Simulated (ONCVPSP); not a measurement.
Varying the ONCV potential for holmium (Ho)

Base potential:

- Element: Ho (Z = 67)
- Generator: ONCVPSP 4.0.1
- Type: optimised norm-conserving Vanderbilt (ONCV)
- Functional: LDA (Perdew-Wang 92)
- Relativity: scalar-relativistic
- Frozen core: [Kr] 4d10
- Valence charge: 21
- Reference configuration: 4f11 5s2 5p6 6s2
- Partial waves: 5s+6s: rc 1.85 bohr, ncon 4, nbas 9, qcut 5.7 1/bohr, 2 projectors; 5p: rc 1.55 bohr, ncon 4, nbas 8, qcut 4.6 1/bohr, 3 projectors, debl 3.2 Ha; d scattering state at 0.15 Ha: rc 2.00 bohr, ncon 5, nbas 10, qcut 5.3 1/bohr, 2 projectors, debl 2.5 Ha; 4f: rc 1.35 bohr, ncon 4, nbas 9, qcut 13.4 1/bohr, 2 projectors, debl 1.6 Ha
- Local potential: polynomial inside 1.15 bohr (lpopt 4, dvloc0 4 Ha)
- Core correction: Teter function, fcfact 4, rcfact 1.75

In the d channel the program set the typed energies aside and used 0.050, 2.550 Ha.

All-electron outer shells of the reference configuration (LDA (PZ), scalar-relativistic, ld1.x):

```tsv
shell	level (eV)	outermost node (bohr)	outermost maximum (bohr)
5s	-50.52	0.61	1.13
5p	-26.00	0.66	1.29
6s	-3.95	1.54	3.35
4f	-3.36	–	0.52
```

Cutoffs, loose and tight: the cutoffs (Ha) at which the residual kinetic energy of the hardest occupied pseudo-wave falls to 1 and 0.1 mHa per electron. They do not see the model core or the augmentation charge, which bear on the density cutoff. Test errors are all-electron minus pseudo excitation energies from the reference, over the configurations 4f11 5s2 5p6 6s1; 4f11 5s2 5p6 6s0; 4f10 5s2 5p6 6s0; 4f10 5s2 5p6 5d1 6s2. A dash means not determined; rows that change the core or the reference have their own tests.

A true bound ghost makes a file unfit for plane-wave use even where its test errors are small: the radial tests pick states by their node count and pass the ghost by.

```csv
change,outcome,"cutoff, loose","cutoff, tight",bound ghosts,GHOST(+) flags above zero,largest test error (meV)
base,"generated, projector energies reset by the program",74 Ha,85 Ha,none,s,tests left out (the all-electron energies of this program are off by 10 to 40 meV for near-neutral 4f atoms)
"all radii but the core radius scaled by about 0.80 (s 1.48, p 1.24, d 1.60, f 1.08 bohr); local potential polynomial inside 0.92 bohr (lpopt 4, dvloc0 4 Ha)","generated, projector energies reset by the program",97 Ha,301 Ha,p,"s, p",tests left out (the all-electron energies of this program are off by 10 to 40 meV for near-neutral 4f atoms)
"all radii but the core radius scaled by about 1.09 (s 2.02, p 1.68, d 2.18, f 1.46 bohr); local potential polynomial inside 1.24 bohr (lpopt 4, dvloc0 4 Ha)","generated, projector energies reset by the program",68 Ha,77 Ha,none,none,tests left out (the all-electron energies of this program are off by 10 to 40 meV for near-neutral 4f atoms)
"all radii but the core radius scaled by about 1.18 (s 2.18, p 1.82, d 2.36, f 1.58 bohr); local potential polynomial inside 1.36 bohr (lpopt 4, dvloc0 4 Ha)","failed: ERROR pspot: first pseudo wave function has node, program will stop",–,–,–,–,–
"all radii but the core radius scaled by about 1.28 (s 2.36, p 1.98, d 2.56, f 1.72 bohr); local potential polynomial inside 1.46 bohr (lpopt 4, dvloc0 4 Ha)","failed: ERROR pspot: first pseudo wave function has node, program will stop",–,–,–,–,–
```

Q: What comes out with this change to the base: all radii but the core radius scaled by about 0.91 (s 1.68, p 1.40, d 1.82, f 1.22 bohr); local potential polynomial inside 1.04 bohr (lpopt 4, dvloc0 4 Ha)?

A: outcome: generated, projector energies reset by the program; cutoff, loose: 87 Ha; cutoff, tight: 108 Ha; bound ghosts: none; GHOST(+) flags above zero: s, p; largest test error (meV): tests left out (the all-electron energies of this program are off by 10 to 40 meV for near-neutral 4f atoms).

Reading the sweep of the scale of all radii but the core radius (base = 1) (base included, trends over the rows without a ghost): Bound ghosts are found at 0.8. The generation fails at 1.18, 1.28.

Cost: 6 timed runs behind this (2 unconverged or failed) lasted 1.6 to 5.3 s of wall time each (median 5 s), on one thread (processor not recorded).
